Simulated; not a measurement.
Question: Name a neutral molecule of C, N, Si and H with HOMO energy (PBE/def2-TZVPP) between -5.65 and -5.35 eV and size of the dipole moment (ωB97M-V/def2-TZVPP) between 1.50 and 1.80 D (PBE0-D4/def2-TZVP geometry).

Answer: `C=N[SiH](N)[SiH3]` (-5.61 eV, 1.61 D); `NC[SiH3]` (-5.49 eV, 1.62 D); `C1=NC[SiH2]1` (-5.53 eV, 1.66 D); `C#C[SiH2]CN` (-5.47 eV, 1.65 D); `CC([SiH3])=C=N` (-5.56 eV, 1.58 D); `NC/N=C/[SiH3]` (-5.54 eV, 1.69 D). Other molecules can fit too; these were computed, each in one conformer that needn't be the lowest.

Wall times of runs on species here: PBE0-D4/def2-TZVP vibrational analysis (3 runs), 71 s to 2.2 min each. They ran on 2 to 4 threads of Arm Neoverse V1 or Arm Neoverse V2 (where recorded). Some shared hosts; development build.
